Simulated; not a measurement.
Results of a calculation; reference values are marked as such.
Spin polarisation of the 6p4 shell in the astatine ion At+. Start: [Hg] 6p(up 2, down 2); electrons of 6p are moved from spin down to spin up, other shells keep equal spins. Level of theory: scalar-relativistic Kohn-Sham, r2SCAN, spin-polarised, spherical densities, finite nucleus; meta-GGA in the generalised Kohn-Sham scheme; Fermi nuclear charge, rms radius of each element as measured or else 0.836 A^(1/3) + 0.57 fm (a radial shooting solver on a logarithmic mesh with Libxc functionals).

moment (Bohr magnetons),E - E(0) (eV),e(6p up) (eV),e(6p down) (eV),6s down minus up (eV)
0,0.000,-14.720,-14.720,0.000
0.5,-0.058,-14.940,-14.479,0.420
1,-0.231,-15.142,-14.214,0.843
1.5,-0.522,-15.326,-13.921,1.272
2,-0.934,-15.494,-13.598,1.709

At moment 2 the spin-polarisation energy is -0.934 eV and the 6p exchange splitting 1.897 eV, that is 0.948 eV per Bohr magneton; E = -I m^2/4 would give I = 0.934 eV.

Time and hardware: 5 timed runs behind this took 0.32 to 0.39 s of wall time each (median 0.34 s), on one thread (processor not recorded).
